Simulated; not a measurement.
Values are calculated unless marked as measured or tabulated.
Spin polarisation of the 5f7 shell in the americium ion Am2+. Start: [Rn] 5f(up 3.5, down 3.5); electrons of 5f are moved from spin down to spin up, other shells keep equal spins. Code: a radial shooting solver on a logarithmic mesh with Libxc functionals. Model: scalar-relativistic Kohn-Sham, r2SCAN, spin-polarised, spherical densities, finite nucleus; meta-GGA in the generalised Kohn-Sham scheme; Fermi nuclear charge, rms radius of each element as measured or else 0.836 A^(1/3) + 0.57 fm. Estimate the energy gained and the exchange splitting at a moment of 7 Bohr magnetons.

Answer. At moment 7 the spin-polarisation energy is -8.976 eV and the 5f exchange splitting 5.202 eV, that is 0.743 eV per Bohr magneton; E = -I m^2/4 would give I = 0.733 eV.

Of two timed runs behind this, the shorter needed 0.28 s of wall time and the longer 0.34 s, on one thread (processor not recorded).
